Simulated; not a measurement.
The numbers below are computed, except where a source is named.
All-electron atom: Cl2+ in [He] 2s2 2p4 3s2 3p3 4p2 (not the ground configuration). Level of theory: non-relativistic Kohn-Sham, Wu-Cohen GGA, spin-polarised, spherical densities, point nucleus; open shells are filled with parallel spins first (a radial shooting solver on a logarithmic mesh with Libxc functionals).

X-ray form factor f0, the Fourier transform of the density (f0(0) = 15):

sin(theta)/lambda (1/angstrom)  f0 (electrons)
0.05                                    14.380
0.1                                     12.976
0.15                                    11.549
0.2                                     10.412
0.25                                     9.483
0.3                                      8.646
0.4                                      7.197
0.5                                      6.173
0.6                                      5.499
0.8                                      4.546
1                                        3.686
1.25                                     2.767
1.5                                      2.130
2                                        1.502

Time and hardware: the run behind this took 0.13 s on one thread (processor not recorded).
